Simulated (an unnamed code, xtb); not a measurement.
**C4H2F3NS: 3 structures ranked**

3 gas-phase structures of C4H2F3NS, from a drawn sample of its isomers (lower ones may exist). Each was relaxed with GFN2-xTB:

A. `FC(F)(F)c1cscn1`, a singlet
B. `FC(F)(F)c1nccs1`, a singlet
C. `FC(F)(F)c1cncs1`, a singlet

**Question.** Which do you expect lowest at r2SCAN-D4/def2-SVP, and how would the others follow?

**Answer.** Calculated order at r2SCAN-D4/def2-SVP: A (0.0), C (1.8), B (2.9) kcal/mol.

Energies above the lowest of each column, in kcal/mol; the last columns are at B3LYP-D3(BJ)/def2-SVP geometries:

```
structure  GFN2-xTB  HF/STO-3G  r2SCAN-D4/def2-SVP  B3LYP-D3(BJ)/def2-SVP  CCSD(T)/def2-SVP + ΔMP2/def2-TZVPP
        A       0.0        0.0                 0.0                    0.0                                 0.0
        C       0.8        2.0                 1.8                    1.7                                 1.8
        B       2.7        2.6                 2.9                    2.2                                 2.5
```

Every level run on A puts it lowest or level with the lowest. ΔMP2 is the change of the MP2 energy from the smaller to the larger basis.

Programs: unnamed code, xtb 6.7.1.

Wall-clock times with 11 atoms in the input: unnamed code (15 runs), 0.6 s to 2.4 min each. They ran on 2 threads of Arm Neoverse V1. The hosts were shared, and the unnamed code was a development build.
